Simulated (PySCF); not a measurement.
Which level of theory gave which numbers?

Compound: Cu(CNMe)(SH), C2H4CuNS (singlet state).
SMILES: `C[N+]#[C-]->[Cu][SH]`

The closed-shell ground state was solved 3 times with PySCF (density fitting, gas phase), always in the pcSseg-1 (pcSseg-2 on Cu) basis (168 functions), with these functionals: B3LYP, PBE and PBE0. Geometry: PBE0-D3(BJ)/def2-SVP; no solvent, vibrations or thermal averaging.

| row | total energy (Eh) | HOMO (eV) | LUMO (eV) | dipole (D) |
| --- | --- | --- | --- | --- |
| P | -2172.2048 | -5.27 | -1.27 | 9.68 |
| Q | -2171.5791 | -5.51 | -1.06 | 9.90 |
| R | -2171.5634 | -4.50 | -1.94 | 9.00 |

Task: Which functional belongs to which row?

Result: P = B3LYP, Q = PBE0, R = PBE. By rising HOMO–LUMO gap: PBE (GGA) 2.56 eV; B3LYP (global hybrid, 20 % exact exchange) 4.00 eV; PBE0 (global hybrid, 25 % exact exchange) 4.45 eV. Total energies of different functionals aren't bounds to one another; each is stationary for its own functional.

Time and hardware: 3 timed runs behind this (inputs of 9 atoms) took 14 to 27 s of wall time each, on one thread of Arm Neoverse V1. The hosts were shared, so the times are rough.
